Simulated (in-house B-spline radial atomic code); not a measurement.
Ionisation energies along the 55-electron series, configuration [Kr] 4d10 4f9, as differences of self-consistent energies. Dirac energy differences include first-order Breit, QED and recoil terms. NIST's values go from ground level to ground level; the uncertainty of those that are theory runs from under 0.1 % in few-electron ions to several per cent in heavy many-electron ones. Computed with an all-electron radial atomic-structure program (B-spline basis): Dirac-Hartree-Fock, average of the configuration, finite nuclei.

| ion | configuration after | ionisation energy (eV) | IE/(q+1)² (eV) | Breit and QED recoil part (eV) | tabulated value (eV) | computed minus tabulated (eV) |
| --- | --- | --- | --- | --- | --- | --- |
| Tm14+ | [Kr] 4d10 4f8 | 294.5 | 1.3091 | 0.076696 | 317 | -22.5 |
| Yb15+ | [Kr] 4d10 4f8 | 332.5 | 1.2989 | 0.078297 | 360 | -27.5 |
| Lu16+ | [Kr] 4d10 4f8 | 372.4 | 1.2885 | 0.078609 | 399 | -26.6 |
| Hf17+ | [Kr] 4d10 4f8 | 414.1 | 1.2782 | 0.077609 | 440 | -25.9 |
| Ta18+ | [Kr] 4d10 4f8 | 457.7 | 1.268 | 0.075276 | 482 | -24.3 |
| W19+ | [Kr] 4d10 4f8 | 503.2 | 1.258 | 0.071578 | 502.6 | 0.6 |
| Re20+ | [Kr] 4d10 4f8 | 550.4 | 1.2482 | 0.066497 | 570 | -19.6 |
| Os21+ | [Kr] 4d10 4f8 | ? | ? | ? | ? | ? |
| Ir22+ | [Kr] 4d10 4f8 | 650.4 | 1.2295 | 0.05205 | 670 | -19.6 |
| Pt23+ | [Kr] 4d10 4f8 | 703.0 | 1.2206 | 0.042614 | 710 | -7.0 |
| Au24+ | [Kr] 4d10 4f8 | 757.5 | 1.212 | 0.031659 | 760 | -2.5 |
| Hg25+ | [Kr] 4d10 4f8 | 813.7 | 1.2037 | 0.019145 | 820 | -6.3 |
| Tl26+ | [Kr] 4d10 4f8 | 871.6 | 1.1957 | 0.0050389 | 880 | -8.4 |
| Pb27+ | [Kr] 4d10 4f8 | 931.4 | 1.188 | -0.010702 | 930 | 1.4 |
| Bi28+ | [Kr] 4d10 4f8 | ? | ? | ? | ? | ? |
| Po29+ | [Kr] 4d10 4f8 | 1056.1 | 1.1734 | -0.047247 | 1060 | -3.9 |
| At30+ | [Kr] 4d10 4f8 | 1121.1 | 1.1666 | -0.06812 | 1120 | 1.1 |
| Rn31+ | [Kr] 4d10 4f8 | ? | ? | ? | ? | ? |
| Fr32+ | [Kr] 4d10 4f8 | 1256.2 | 1.1536 | -0.11532 | 1250 | 6.2 |
| Ra33+ | [Kr] 4d10 4f8 | 1326.4 | 1.1474 | -0.14171 | 1320 | 6.4 |
| Ac34+ | [Kr] 4d10 4f8 | 1398.3 | 1.1415 | -0.17 | 1380 | 18.3 |
| Th35+ | [Kr] 4d10 4f8 | 1472.0 | 1.1358 | -0.2003 | 1460 | 12.0 |
| Pa36+ | [Kr] 4d10 4f8 | 1547.3 | 1.1303 | -0.23256 | 1520 | 27.3 |
| U37+ | [Kr] 4d10 4f8 | 1624.4 | 1.1249 | -0.26692 | 1590 | 34.4 |

Fill in the row of Os21+.

ionisation energy (eV): 599.5; IE/(q+1)² (eV): 1.2387; Breit and QED recoil part (eV): 0.06; tabulated value (eV): 620; computed minus tabulated (eV): -20.5.

Fill in the row of Bi28+.

ionisation energy (eV): 992.9; IE/(q+1)² (eV): 1.1806; Breit and QED recoil part (eV): -0.028116; tabulated value (eV): 990; computed minus tabulated (eV): 2.9.

Fill in the row of Rn31+.

ionisation energy (eV): 1187.8; IE/(q+1)² (eV): 1.1599; Breit and QED recoil part (eV): -0.090809; tabulated value (eV): 1180; computed minus tabulated (eV): 7.8.

Where a p, d or f electron is removed, the computed value is a mean over both j, so part of the spin-orbit splitting enters the gap to the tabulated one, beside averaging over terms, missing correlation and the tabulated value's own uncertainty.

Run times: 48 timed runs behind this needed 0.47 to 1.8 s of wall time each (median 0.98 s), on one thread (processor not recorded).
